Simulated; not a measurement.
Harmonic frequencies (cm⁻¹) at PBE0-D4/def2-TZVP from the program: 64, 73, 78, 122, 148, 209, 310, 335, 392, 440, 754, 795, 867, 870, 915, 1105, 1148, 1156, 1174, 1186, 1223, 1417, 1464, 1484, 1485, 1499, 1500, 1521, 2247, 3021, 3028, 3077, 3095, 3111, 3125, 3638.

Each molecule was computed in one conformer, which needn't be the lowest.

(1) Which molecule is it?
A. `C[Si](C)(F)S`
B. `[SiH3]O[SiH2]O[SiH3]`
C. `CN[SiH](F)OC`
D. `CO[SiH2]SC`

Answers

(1) C.

Wall-clock times of runs on species here: PBE0-D4/def2-TZVP vibrational analysis (4 runs), 93 s to 4.2 min each. They ran on 2 to 4 threads of AMD EPYC 7R13 or Arm Neoverse V1, plus one NVIDIA H100 GPU for 2 of the runs. Shared hosts and GPUs; development build.
